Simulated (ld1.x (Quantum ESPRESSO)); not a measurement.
**silver: ultrasoft pseudisation with PBE, fully relativistic reference atom.**

* Element: silver
* Generator: ld1.x (Quantum ESPRESSO) 7.5
* Type: ultrasoft
* Functional: PBE
* Relativity: fully relativistic
* Frozen core: [Kr]
* Valence charge: 11
* Reference configuration: 4d10 5s0.5 5p0 (charge +0.5)
* Partial waves: 5s (bound): rcut 2.30, rcutus 2.70 bohr; 5s channel at 0.05 Ry: rcut 2.30, rcutus 2.70 bohr; 5p (bound, empty): rcut 2.60, rcutus 3.05 bohr; 5p channel at 0.9 Ry: rcut 2.60, rcutus 3.05 bohr; 4d (bound): rcut 1.40, rcutus 1.50 bohr; 4d channel at 1 Ry: rcut 1.40, rcutus 1.50 bohr
* Local potential: all-electron potential smoothed inside 2.30 bohr (lloc = -2)
* Core correction: Bessel-smoothed model core inside 0.80 bohr
* Augmentation charge: PSQ, radius 1.25 bohr

Open shells are filled in proportion to 2j + 1 (rel_dist='average').

All-electron outer shells of the reference configuration (PBE, scalar-relativistic, ld1.x):

| shell | level (eV) | outermost node (bohr) | outermost maximum (bohr) |
| --- | --- | --- | --- |
| 4p | -62.51 | 0.44 | 0.88 |
| 4d | -11.37 | 0.43 | 1.04 |
| 5s | -7.71 | 1.11 | 2.43 |
| 5p | -3.34 | 1.25 | 3.36 |

**Question.** Estimate the cutoffs (Ry, on a coarse ladder) from which the occupation-weighted sum of valence levels, in a spherical-Bessel basis at the reference potential, stays within 10 and 1 mRy of its value at 400 Ry.

**Answer.** 50 Ry and 90 Ry.

**Question.** Does the potential have ghost states?

**Answer.** No extra level below or beside the all-electron valence levels (s, p1/2, p3/2, d3/2, d5/2, f tested).

**Question.** Is the overlap operator S = 1 + Σ q|β⟩⟨β| positive definite (Bessel basis up to 400 Ry)?

**Answer.** Yes: its lowest eigenvalue is 0.38 (s channel).

**Question.** Which valence shell sets the plane-wave cutoff?

**Answer.** 4d: its level needs 50 Ry to come within 1 mRy, against 6 Ry for 5s.

Its largest configuration-test error is -0.3 meV (4d10 5s1 5p0). Test run stopped at test 2 of 7 (negative rho).

Cost: the calculation behind this needed 1.6 s on one thread (processor not recorded).
